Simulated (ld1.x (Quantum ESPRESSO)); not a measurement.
**Pseudopotential generation for einsteinium (Es): TM, PBE, scalar-relativistic.**

ld1.x (Quantum ESPRESSO) 7.5 was run on this input:

```
&input
   title='Es', zed=99., rel=1, dft='PBE', iswitch=3,
   config='[Rn] 5f10 6d1 7s2 7p0',
   nld=4, rlderiv=3.00, eminld=-7.0, emaxld=5.0, deld=0.02
 /
 &inputp
   pseudotype=2, tm=.true., lloc=3,
   nlcc=.true., new_core_ps=.true., rcore=0.50,
   file_pseudopw='Es.UPF', file_wfcaegen='ae.wfc', file_wfcncgen='nc.wfc', file_beta='beta', file_chi='chi'
 /
4
6S  1  0   2.00   0.00  1.20  1.20  0.0
6P  2  1   6.00   0.00  1.65  1.65  0.0
6D  3  2   1.00   0.00  2.75  2.75  0.0
5F  4  3  10.00   0.00  0.80  0.80  0.0
 &test
   configts(1)='5f10 6s2 6p6 6d1 7s2 7p0'
 /
```

Command:

```bash
ld1.x < Es.in > Es.out
```

The program printed (shortened: banner, matrices, multipoles, cross overlaps and the repeated all-electron block are left out):

```
[... start of the log left out ...]

      Wfc   6S  rcut= 1.197  Using Troullier-Martins method

      Wfc   6P  rcut= 1.657  Using Troullier-Martins method

      Wfc   6D  rcut= 2.732  Using Troullier-Martins method

       Warning: n=2, l=0 expected 1 nodes, found 2
       Setting wfc to zero for this iteration
       (This warning will only be printed once per wavefunction)

     ------------------- End of pseudopotential generation -------------------

     Computing logarithmic derivative in   3.00011

       Warning: n=4, l=3 expected 0 nodes, found 1
       Setting wfc to zero for this iteration
       (This warning will only be printed once per wavefunction)

       Warning: n=1, l=0 expected 0 nodes, found 2
       Setting wfc to zero for this iteration
       (This warning will only be printed once per wavefunction)

       Warning: n=2, l=1 expected 0 nodes, found 2
       Setting wfc to zero for this iteration
       (This warning will only be printed once per wavefunction)

     [... 2 repeated lines left out ...]
       (This warning will only be printed once per wavefunction)

 %%%%%%%%%%%%%%%%%%%%%%%%%%%%%%%%%%%%%%%%%%%%%%%%%%%%%%%%%%%%%%%%%%%%%%%%%%%%%%
     Error in routine run_pseudo (1):
     Errors in PS-KS equation
 %%%%%%%%%%%%%%%%%%%%%%%%%%%%%%%%%%%%%%%%%%%%%%%%%%%%%%%%%%%%%%%%%%%%%%%%%%%%%%

     stopping ...
```

The run stopped because the pseudo-atom solver did not find the valence states with the expected number of nodes, which is the usual sign of a ghost state.

The run took about 1.4 s on one core of a shared server CPU.
